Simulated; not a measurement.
A set of 12 reactions (hydrogenolysis), with CCSD(T)/CBS values in kJ/mol:

```tsv
reaction	ΔE
`C=C=C(O)Cl` + H₂ → `C=C=CCl` + H₂O	-102.0
`F[Si](F)([SiH3])Br` + H₂ → `F[SiH](F)[SiH3]` + HBr	87.1
`CCCCS` + H₂ → `CCCS` + CH₄	-66.5
`[ZnH][C]1=C[SiH2]1` + H₂ → `C1=C[SiH2]1` + `[ZnH2]`	4.1
`CN(C)[Si]Br` + H₂ → `[SiH]Br` + `CNC`	124.5
`FC(Cl)Br` + H₂ → `FCBr` + HCl	-89.0
`C[SiH](O)[GeH2][OH]` + H₂ → `[OH][GeH3]` + `C[SiH2]O`	-12.0
`[F][GeH2][O][GeH3]` + H₂ → `[F][GeH3]` + `[OH][GeH3]`	39.7
`F[Si](F)([SiH3])Br` + H₂ → `F[SiH](F)Br` + SiH₄	-24.2
`C/C([SiH3])=N\[SiH3]` + H₂ → `C/C=N\[SiH3]` + SiH₄	-36.9
`C=CN([SiH3])[SiH2]Cl` + H₂ → `[SiH3]Cl` + `C=CN[SiH3]`	38.9
`F[SiH2]C=S` + H₂ → `C=S` + `F[SiH3]`	-14.9
```

Isolated molecules relaxed with PBE0-D4/def2-TZVP; ΔE leaves out vibrations. CBS: MP2 limit from def2 TZ/QZ plus the TZ coupled-cluster correction, frozen cores. This one scheme is used for every species. Double bonds are as drawn, so ΔE can hold a change between cis and trans. DFT in def2-TZVPP. B3LYP here is the variant with VWN-RPA as its local correlation; programs differ in this. For Br, Ge outer-core shells are correlated without core-valence functions, which leaves a few kJ/mol of doubt a bond. Scalar relativity is left out up to krypton. Each species was taken in one conformer, which may not be the lowest.

(1) Give the mean, mean absolute and largest difference (level minus CCSD(T)/CBS, kJ/mol) for: PBE-D4, ωB97X-V, ωB97M-V, B2PLYP, PBE, B3LYP, HF/def2-TZVPP, MP2/def2-TZVPP, SCS-MP2/def2-TZVPP, CCSD/def2-TZVPP, CCSD(T)/def2-TZVPP, HF/def2-QZVPP, SCS-MP2/def2-QZVPP, MP2/CBS(def2). (Best estimate.)

The largest T1 diagnostic in the set is 0.016, for `C=S` (customary mark 0.02).

CCSD(T)/CBS is a level of theory with its own doubt, and the functionals carry their triple-zeta basis error, so these figures describe this set and don't rank the functionals.

Results:

(1) Computed: 
| level | mean | mean absolute | largest |
| --- | --- | --- | --- |
| PBE-D4 | 5.1 | 8.0 | 20.0 |
| ωB97X-V | -3.0 | 5.0 | 10.7 |
| ωB97M-V | -1.9 | 3.7 | -9.0 |
| B2PLYP | -6.2 | 7.0 | -15.4 |
| PBE | -1.9 | 8.6 | -22.3 |
| B3LYP | -11.9 | 12.9 | -30.0 |
| HF/def2-TZVPP | -28.1 | 28.1 | -44.5 |
| MP2/def2-TZVPP | 3.8 | 4.9 | 13.1 |
| SCS-MP2/def2-TZVPP | -2.7 | 4.0 | -11.4 |
| CCSD/def2-TZVPP | -8.6 | 8.6 | -13.6 |
| CCSD(T)/def2-TZVPP | -2.7 | 3.4 | -7.5 |
| HF/def2-QZVPP | -28.1 | 28.1 | -44.1 |
| SCS-MP2/def2-QZVPP | -1.4 | 2.7 | -8.9 |
| MP2/CBS(def2) | 6.5 | 6.6 | 16.7 |

Wall-clock times of runs on species here (2 to 15 atoms): PBE-D4/def2-TZVPP single point (34 runs), 0.1 to 5.5 s each on 2 to 4 threads, plus one NVIDIA H100 GPU for 2 of the runs; wB97X-V/def2-TZVPP single point (34 runs), 0.15 to 13 s each on 2 to 4 threads, plus one NVIDIA H100 GPU for 2 of the runs; PBE0-D4/def2-TZVP relaxation (34 runs), 0.15 to 97 s each on 2 to 4 threads, plus one NVIDIA H100 GPU for 3 of the runs; PBE0-D4/def2-TZVP vibrational analysis (28 runs), 0.15 s to 4.7 min each on 2 to 4 threads, plus one NVIDIA H100 GPU for one of the runs. They ran on various AMD EPYC, Arm Neoverse and Intel Xeon processors (where recorded). Some hosts and some GPUs were shared with other jobs. The program was a development build.
